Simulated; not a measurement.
Spin states of cyclohexasilane, started from a rough parent molecule geometry. Each multiplicity (1, 3) was relaxed separately from this start (or a copy with other small noise):

```xyz
18

Si    -1.2873     1.3609    -1.2092
Si     0.7929     2.0891    -0.4588
Si     2.2379     0.2760    -0.1668
Si     1.2961    -1.3388     1.1860
Si    -0.7795    -2.0459     0.4342
Si    -2.2440    -0.2915     0.1509
H     -1.1319     0.7486    -2.5758
H     -2.2423     2.4661    -1.4527
H      1.3547     3.1668    -1.2681
H      0.5403     2.6994     0.8456
H      2.4420    -0.3403    -1.4898
H      3.5691     0.7135     0.2266
H      2.2310    -2.4909     1.5084
H      1.1412    -0.7528     2.5674
H     -1.3275    -3.1885     1.2728
H     -0.5870    -2.7194    -0.8344
H     -2.4516     0.3238     1.5223
H     -3.5541    -0.6763    -0.2584
```

Charge 0. Energies are electronic, without zero-point terms. Runs at multiplicity 5 are not shown (unconverged, doubtful or too high), so this orders the listed states alone. The multiplicity alone is fixed; the spatial state is the one that the search reached.

Problem. Which multiplicity is lowest with PBE0/def2-SVP (unrestricted), and by how much?

Solution. Singlet < triplet. The singlet lies lowest; the triplet follows 70.7 kcal/mol above it.

| state | ΔE (kcal/mol) | <S²> | point group | bonding | Hessian |
|---|---|---|---|---|---|
| singlet | 0.0 | 0.00 | D3d | same bonds | minimum |
| triplet | 70.7 | 2.01 | C1 | [SiH2][SiH2][SiH2][SiH2][SiH2][SiH2] | minimum |

- singlet: Bond lengths (Å): Si1–Si2 2.351, Si1–Si6 2.351, Si1–H7 1.498, Si1–H8 1.498, Si2–Si3 2.351, Si2–H9 1.498, Si2–H10 1.498, Si3–Si4 2.351 (the first ones only); angles (°): Si2–Si1–Si6 109.5, Si2–Si1–H7 109.0, Si2–Si1–H8 110.5, Si6–Si1–H7 109.0, Si6–Si1–H8 110.5, H7–Si1–H8 108.4, Si1–Si2–Si3 109.4, Si1–Si2–H9 110.6 (the first ones only).
- triplet: Bonds (Å): Si1–Si2 2.333, Si1–H7 1.495, Si1–H8 1.496, Si2–Si3 2.350, Si2–H9 1.500, Si2–H10 1.497, Si3–Si4 2.350, Si3–H11 1.498 (the first ones only); angles (°): Si2–Si1–H7 113.9, Si2–Si1–H8 116.0, H7–Si1–H8 110.7, Si1–Si2–Si3 107.6, Si1–Si2–H9 112.0, Si1–Si2–H10 108.5, Si3–Si2–H9 110.4, Si3–Si2–H10 110.0 (the first ones only).
